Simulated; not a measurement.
Saddle point of CH8ClNSi, singlet (SiH₃Cl ([SiH3][Cl]) + CH₅N ([CH3][NH2]) → CH₆ClNSi ([CH3][NH][SiH2][Cl]) + H₂; bonds formed: Si1–N7, H2–H6; bonds broken: Si1–H2, H6–N7), PBE0-D4/def2-TZVP structure:

```
12
angstrom
Si -1.2148 0.5528 0.1033
H -0.7084 -0.2110 1.7036
H -1.3716 1.0646 -1.2995
H -2.5284 -0.0660 0.3923
Cl -0.6936 2.3653 0.9685
H -0.2243 -0.8421 0.9438
N 0.0667 -0.7426 -0.2567
C 1.4462 -0.2734 -0.3802
H -0.1780 -1.4043 -0.9879
H 1.6925 0.3100 0.5105
H 1.5805 0.3651 -1.2564
H 2.1333 -1.1183 -0.4413
```

Energies are electronic, without zero-point energy. Barriers and step energies count from the start structure reached by relaxing down the imaginary mode; all methods use the PBE0-D4 structures, on which another method's saddle can fall below an end. Computed with an electronic-structure code (basis: def2-TZVPP, with def2-QZVPP for the basis limit); correlated methods freeze the cores. B3LYP uses VWN-RPA correlation. Extrapolation: Hartree–Fock as exp(−7.88 √X), correlation as X^−2.97.

```
      method  barrier (eV)  step energy (eV)
       SPW92             ?             0.068
      PBE-D4         1.739            -0.098
     BLYP-D4         1.856            -0.227
   r2SCAN-D4         1.841            -0.144
      B97M-V         1.889            -0.142
     PBE0-D4         1.889            -0.080
    B3LYP-D4         1.973            -0.198
  r2SCAN0-D4         1.952            -0.119
    BHLYP-D4             ?            -0.177
CAM-B3LYP-D4         2.030            -0.173
     wB97X-V         2.051            -0.133
     wB97M-V         2.020            -0.134
      B2PLYP             ?            -0.186
    PBE-QIDH         2.019            -0.099
  RPA on PBE         2.077            -0.141
          HF         2.593            -0.245
         MP2         2.017            -0.195
        CCSD         2.170            -0.139
     CCSD(T)         2.081            -0.140
```

(1) Fill in the withheld barriers. (An estimate is asked for; the value comes from the calculation.)

T1 diagnostic: at most 0.011.

Answers

(1) Computed: SPW92 1.537; B2PLYP 2.060; BHLYP-D4 2.165 eV. Each is the energy of the saddle less that of the start structure, by the same method.

For comparison, the barrier by CCSD(T) at an estimated basis limit (MP2 extrapolated from triple and quadruple zeta, plus CCSD(T) − MP2 in triple zeta) is 2.051 eV.

Labels in which every atom is bracketed show which atoms are joined, not bond orders.

For scale, one of the runs: CCSD(T)/def2-TZVPP, 258 basis functions (an equivalent command: `dft run in.yaml --threads 4`). Hardware: 4 CPU threads, shared host. Wall time 2.2 min; peak host memory 5.7 GiB.
